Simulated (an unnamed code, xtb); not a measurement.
Isomers of C5H11NS in order of energy

4 gas-phase structures of C5H11NS, from a drawn sample of its isomers (lower ones may exist). Each was relaxed with GFN2-xTB; where two conformers were screened, the lower at r2SCAN-D4/def2-SVP is listed:

A. `[H]/N=C(\S)CCCC`, a singlet
B. `CCCCC(N)=S`, a singlet
C. `CCC/C=C(/N)S`, a singlet
D. `CCC/C=C(\N)S`, a singlet

Question: Make a reasoned guess at their ranking by r2SCAN-D4/def2-SVP single-point energy.

Answer: Calculated order at r2SCAN-D4/def2-SVP: B (0.0), A (13.5), D (18.7), C (19.0) kcal/mol. Less than 1 kcal/mol parts D and C, so the order within that pair means little.

Energies above the lowest of each column, in kcal/mol; the last columns are at B3LYP-D3(BJ)/def2-SVP geometries:

```csv
structure,GFN2-xTB,HF/STO-3G,r2SCAN-D4/def2-SVP,B3LYP-D3(BJ)/def2-SVP,CCSD(T)/def2-SVP + ΔMP2/def2-TZVPP
B,0.0,1.6,0.0,0.0,0.0
A,8.1,0.0,13.5,11.7,8.9
D,16.1,9.5,18.7,17.1,14.6
C,15.8,8.2,19.0,17.1,15.0
```

CCSD(T)/def2-SVP + ΔMP2/def2-TZVPP puts B lowest; HF/STO-3G picks A. Flexible structures stand in one conformer each, not always the lowest. ΔMP2 is the change of the MP2 energy from the smaller to the larger basis.

Over these structures GFN2-xTB departs from r2SCAN-D4/def2-SVP by 1.5 kcal/mol on average once a common shift is removed. The r2SCAN-D4/def2-SVP energy: about 4.7 s on a shared host (unnamed code, xtb 6.7.1).
